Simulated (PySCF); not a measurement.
## A series of derivatives of C[O+](C)[AlH3-]

Parent skeleton `[CH3:1][O+:2]([CH3:3])[AlH3-:4]`; one hydrogen on atom 1 is replaced by X. Hydrogens on one atom are averaged.

- σ from GIAO-PBE0/pcSseg-1
- PBE0-D3(BJ)/def2-SVP geometry
- code: PySCF 2.14
- isolated molecule, one computed conformer, averaged over atoms made equivalent by symmetry, fast rotation or ring inversion, non-relativistic

Referencing at the same level of theory: TMS for 13C (184.41 ppm) and 1H (31.27 ppm); H2O for 17O (334.56 ppm); AlH4- for 27Al (489.28 ppm).

Parent (X = H): C1 62.8, O2 -0.8, C3 62.8, Al4 91.1, H(C1) 3.56, H(C3) 3.56, H(Al4) 4.19 ppm. Effects are Δδ = δ(X) − δ(H), positive for deshielding.

Known members:
```csv
X,C1,O2,C3,Al4,H(C1),H(C3),H(Al4)
BCl2,+11.4,+0.9,-1.4,+1.7,+0.46,+0.00,+0.08
OSiH3,+32.3,+53.5,-5.5,-3.5,+1.41,+0.23,+0.12
CHF2,+10.6,+4.2,+2.4,+1.4,+0.09,+0.35,+0.08
BMe2,+14.9,+1.0,+0.2,-4.0,+0.47,+0.07,-0.01
cBu,+20.0,+28.1,-1.2,-5.6,+0.12,+0.04,+0.00
```

Four more derivatives gave (Δδ, ppm):
```csv
compound,C1,O2,C3,Al4,H(C1),H(C3),H(Al4)
1,+7.1,+20.5,-7.5,-23.8,-0.11,+0.63,-0.21
2,+21.7,+8.9,+1.4,-8.7,-0.17,+0.08,+0.00
3,+33.1,+50.7,-8.0,-4.7,+1.31,+0.03,+0.06
4,+25.6,+56.8,+0.5,+1.8,+2.02,+0.26,+0.08
```

Their substituents are COO-, OCHO, OiPr, iPr. Which is which?

Results:

1: X = COO- (C[O+]([AlH3-])CC(=O)[O-]); 2: X = iPr (CC(C)C[O+](C)[AlH3-]); 3: X = OiPr (CC(C)OC[O+](C)[AlH3-]); 4: X = OCHO (C[O+]([AlH3-])COC=O).

Unscaled 17O shifts of doubly bonded oxygen tend to come out too high, by tens of ppm or more. Experimental scales use liquid or dissolved standards, which lie at an offset from isolated H2O (liquid H2O: subtract about 36 ppm).

Time and hardware: 10 timed runs behind this (PBE0/pcSseg-1 NMR shielding; inputs of 13 to 23 atoms) needed 8.4 to 84 s of wall time each (median 38 s), on one thread of various AMD EPYC and Arm Neoverse processors (where recorded). Some hosts were shared with other jobs, which can slow a run.
